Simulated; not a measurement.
The numbers below are computed, except where a source is named.
All-electron atom: Re3+ in [Xe] 4f14 5d2 6p2 (not the ground configuration).

Code: a radial shooting solver on a logarithmic mesh with Libxc functionals. Model: Dirac Kohn-Sham, PBE, spin-unpolarised, spherical densities, point nucleus; open shells are shared between the two j in proportion to 2j + 1.

Energy parts (Ry):
part                       energy
total                 -33429.7211
kinetic                37815.8426
electron-nucleus      -83434.8383
Hartree                12852.3611
exchange-correlation    -663.0865

Orbitals (lengths in bohr, moments of r in powers of bohr; <r^-3> diverges for s and p1/2):
| orbital | occ. | eigenvalue (Ry) | <r^-3> | <r^2> | <r^4> |
|---|---|---|---|---|---|
| 1s1/2 | 2 | -5262.780 | - | 0.0004477 | 5.455e-07 |
| 2s1/2 | 2 | -914.2807 | - | 0.006816 | 0.00008119 |
| 2p1/2 | 2 | -874.8452 | - | 0.004859 | 0.00004880 |
| 2p3/2 | 4 | -769.0184 | 17100 | 0.006057 | 0.00007195 |
| 3s1/2 | 2 | -213.9409 | - | 0.04446 | 0.002990 |
| 3p1/2 | 2 | -196.3666 | - | 0.04075 | 0.002634 |
| 3p3/2 | 4 | -173.3828 | 3891 | 0.04730 | 0.003510 |
| 3d3/2 | 4 | -143.9236 | 674.2 | 0.03659 | 0.002372 |
| 3d5/2 | 6 | -138.9352 | 570.6 | 0.03838 | 0.002588 |
| 4s1/2 | 2 | -46.99613 | - | 0.2192 | 0.06974 |
| 4p1/2 | 2 | -39.66766 | - | 0.2256 | 0.07591 |
| 4p3/2 | 4 | -34.30649 | 908.6 | 0.2605 | 0.1011 |
| 4d3/2 | 4 | -22.28972 | 138.6 | 0.2822 | 0.1281 |
| 4d5/2 | 6 | -21.29929 | 114.8 | 0.2951 | 0.1401 |
| 4f5/2 | 6 | -6.17011 | 21.64 | 0.4069 | 0.3667 |
| 4f7/2 | 8 | -5.98482 | 20.62 | 0.4192 | 0.3907 |
| 5s1/2 | 2 | -9.16645 | - | 1.180 | 2.017 |
| 5p1/2 | 2 | -6.91572 | - | 1.401 | 2.928 |
| 5p3/2 | 4 | -6.06745 | 142.5 | 1.636 | 3.992 |
| 5d3/2 | 0.8 | -3.02419 | 13.47 | 2.803 | 12.78 |
| 5d5/2 | 1.2 | -2.92982 | 11.05 | 2.942 | 14.07 |
| 5f5/2 | 0 | -0.91774 | 0.3602 | 14.55 | 339.4 |
| 5f7/2 | 0 | -0.91489 | 0.3538 | 14.68 | 344.9 |
| 6s1/2 | 0 | -2.48703 | - | 6.503 | 59.86 |
| 6p1/2 | 0.666667 | -1.93875 | - | 8.472 | 102.2 |
| 6p3/2 | 1.33333 | -1.80118 | 23.67 | 9.571 | 129.6 |
| 6d3/2 | 0 | -1.10014 | 2.462 | 17.38 | 431.1 |
| 6d5/2 | 0 | -1.08259 | 2.087 | 17.90 | 456.6 |
| 7p1/2 | 0 | -0.87735 | - | 31.73 | 1370 |

The highest occupied level is 6p3/2 at -24.506 eV. The configuration is held as typed, so some empty levels lie below it. Summed over all electrons, <r^2> = 47.30 bohr^2, which gives a Langevin (diamagnetic) susceptibility term of -37.5 x 10^-6 cm^3/mol.

Timing: the run behind this took 0.34 s of wall time on one thread (processor not recorded).
